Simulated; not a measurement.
`C[O][SnH]([CH3])[NH2]` + `[OH][Ti]([F])([F])[SeH]` → `C[Se][Ti]([OH])([F])[F]` + `[CH3][SnH]([NH2])[OH]`  (substitution at a C–O bond)

Program: an electronic-structure code. Geometries: PBE0-D4/def2-TZVP. ΔE: electronic, gas phase. CBS: MP2 limit from def2 TZ/QZ plus the TZ coupled-cluster correction, frozen cores. Functionals use def2-TZVPP. def2 core potentials past Kr. For Se, Sn, Ti outer-core shells are correlated without core-valence functions, which leaves a few kJ/mol of doubt a bond. Scalar relativity is left out up to krypton. One conformer a species, not always the lowest.

Problem. Is it downhill or uphill in electronic energy at CCSD(T)/CBS, and by how much? (Estimate.)

Solution. The calculation gave: Downhill: ΔE = -56.2 kJ/mol.

Problem. What do these levels give: r2SCAN-D4, ωB97M-V, B2PLYP, r2SCAN, HF/def2-TZVPP, MP2/def2-QZVPP? (Best estimate.)

Solution. The program gave: r2SCAN-D4 -52.2, ωB97M-V -50.4, B2PLYP -52.7, r2SCAN -52.2, HF/def2-TZVPP -37.6, MP2/def2-QZVPP -62.9 kJ/mol.

Largest T1 diagnostic among the species: 0.023, so the coupled-cluster value is less sure than usual.

In def2-TZVPP, CCSD(T) changes the Hartree–Fock value by −15.4 kJ/mol (the triples alone add −2.7 kJ/mol) and MP2 changes it by −23.6 kJ/mol.

Wall-clock times of runs on species here: PBE0-D4/def2-TZVP relaxation (4 runs), 28 to 96 s each. They ran on 2 to 4 threads of AMD EPYC 7R13 or Arm Neoverse V2, plus one NVIDIA H100 GPU for 3 of the runs. Shared hosts and GPUs; development build.
